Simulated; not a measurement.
All-electron atom: the hassium ion Hs3+ in [Rn] 5f14 6d4 7s1.

Method: scalar-relativistic Kohn-Sham, PBE, spin-polarised, spherical densities, point nucleus; open shells are filled with parallel spins first (spin-orbit coupling, left out, can overturn this in heavy ions); computed with a radial shooting solver on a logarithmic mesh with Libxc functionals.

Energy parts (eV):
part                       energy
total                 -1159830.94
kinetic                1509466.65
electron-nucleus      -3066079.62
Hartree                 414112.08
exchange-correlation    -17330.05

Orbitals (lengths in bohr, moments of r in powers of bohr):
| orbital | occ. | eigenvalue (eV) | <r^4> |
|---|---|---|---|
| 1s up | 1 | -175193.7 | 7.694e-08 |
| 1s down | 1 | -175193.7 | 7.694e-08 |
| 2s up | 1 | -35061.96 | 9.620e-06 |
| 2s down | 1 | -35061.82 | 9.620e-06 |
| 2p up | 3 | -26854.47 | 0.00001108 |
| 2p down | 3 | -26854.35 | 0.00001108 |
| 3s up | 1 | -9313.755 | 0.0003417 |
| 3s down | 1 | -9313.702 | 0.0003417 |
| 3p up | 3 | -7115.807 | 0.0004875 |
| 3p down | 3 | -7115.754 | 0.0004875 |
| 3d up | 5 | -5709.614 | 0.0003892 |
| 3d down | 5 | -5709.519 | 0.0003892 |
| 4s up | 1 | -2622.241 | 0.006448 |
| 4s down | 1 | -2622.125 | 0.006448 |
| 4p up | 3 | -1911.680 | 0.01019 |
| 4p down | 3 | -1911.573 | 0.01019 |
| 4d up | 5 | -1375.991 | 0.01241 |
| 4d down | 5 | -1375.864 | 0.01241 |
| 4f up | 7 | -863.3563 | 0.01163 |
| 4f down | 7 | -863.2361 | 0.01163 |
| 5s up | 1 | -674.1877 | 0.09678 |
| 5s down | 1 | -673.9153 | 0.09680 |
| 5p up | 3 | -441.2120 | 0.1749 |
| 5p down | 3 | -440.9740 | 0.1748 |
| 5d up | 5 | -250.0650 | 0.3124 |
| 5d down | 5 | -249.8210 | 0.3110 |
| 6s up | 1 | -137.8203 | 1.914 |
| 6s down | 1 | -136.6180 | 1.857 |
| 6p up | 3 | -79.3648 | 4.958 |
| 6p down | 3 | -76.9853 | 4.747 |
| 5f up | 7 | -74.9093 | 1.009 |
| 5f down | 7 | -74.3211 | 0.9597 |
| 6d up | 4 | -35.3417 | 21.11 |
| 7s up | 1 | -34.7768 | 52.41 |
| 6d down | 0 | -31.8762 | 21.39 |
| 7s down | 0 | -31.3736 | 55.18 |

The highest occupied level is 7s up at -34.777 eV. Spin moment in Bohr magnetons: 5.

Cost: the calculation behind this needed 0.39 s of wall time on one thread of AMD EPYC 7R43. The host was shared with other jobs, which can slow a run.
